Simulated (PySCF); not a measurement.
Work out the structure from these simulated measurements.

Elements present: C, H and Si. Monoisotopic mass: 90.0321 u.

* Rotational structure: rotational constants A, B, C: 17.793, 1.397, 1.358 GHz [PBE0-D3(BJ)/def2-SVP]
* NMR, other nuclei: isotropic shieldings of nuclei other than C and H, by class: 412 (2 Si) ppm [GIAO PBE0/pcSseg-1]
* Dipole: 0.00 D [CAM-B3LYP/def2-SVPD]
* Triplet: lowest triplet excitation (Tamm–Dancoff): 7.00 eV [TDA CAM-B3LYP/def2-SVPD]
* 13C NMR: chemical shifts (computed TMS as zero) by class: 5.4 (2 C) ppm [GIAO PBE0/pcSseg-1]
* 1H NMR: chemical shifts (computed TMS as zero) by class: 3.90 (6 H), 0.62 (4 H) ppm [GIAO PBE0/pcSseg-1]
* UV, first state: lowest singlet excitation: 7.31 eV (170 nm, f = 0.000) [TDDFT CAM-B3LYP/def2-SVPD]
* Polarisability: 83.0 au [CAM-B3LYP/def2-SVPD]
* XPS: Si2p3/2 106.6 (×2), C1s 290.4 (×2), Si1s 1846.3 (×2) eV [ΔSCF SCAN, pcX-2 on the ionised atom, pcseg-1 elsewhere, spin-free X2C, 2p3/2 from a spin–orbit splitting computed afterwards within the 2p shell]

Gas-phase values; electronic properties from PySCF, density fitting. Levels stand in brackets. One conformer (not necessarily the lowest) at the PBE0-D3(BJ)/def2-SVP geometry, without solvent, vibrations or thermal averaging. Each NMR value is the plain mean over a class of atoms that symmetry, rotation or inversion makes alike.

Problem. Which formula fits the mass and the elements?

Solution. C2H10Si2 (calculated 90.0321). No other formula that holds each of these elements comes within 0.0003 u with a fitting electron parity and a possible valence count.

Problem. Propose a structure and show how it fits.

Solution. Numbering: `[SiH3:1][CH2:2][CH2:3][SiH3:4]`. Its formula, C2H10Si2, gives 0 degrees of unsaturation, so no ring and no π bond. 2 carbons fall into 1 class: sp3 carbon bound to silicon [C2/C3] (5.4 ppm, 2 C). Hydrogen classes from least to most shielded: 6 H on 2 SiH3 silicons, Si1/Si4 (3.90 ppm), 4 H on 2 like atoms (sp3 carbon bound to silicon), C2/C3 (0.62 ppm). The other shieldings belong to: 412 ppm, SiH3 silicon [Si1/Si4]. The core levels belong to: Si2p3/2 106.6 eV, SiH3 silicon [Si1/Si4]; C1s 290.4 eV, sp3 carbon bound to silicon [C2/C3]; Si1s 1846.3 eV, SiH3 silicon [Si1/Si4]. The vanishing dipole is forced by symmetry. The optimised geometry has point group C2h and is an asymmetric top. Structure: `C([SiH3])C[SiH3]`. The assignments are read from this structure; whether some other isomer fits the data as well wasn't checked.

Shape of the structure used: `[SiH3:1][CH2:2][CH2:3][SiH3:4]`: Si1–C2–C3–Si4 180°.

Run times: 4 timed runs behind this (inputs of 14 atoms) took 8.6 to 30 s of wall time each, on one thread (processor not recorded). For example: PBE0/pcSseg-1 NMR shielding, 8.6 s; TDDFT CAM-B3LYP/def2-SVPD, 29 s; PBE0-D3(BJ)/def2-SVP geometry optimisation, 30 s. The times give a sense of scale, and aren't a controlled comparison.
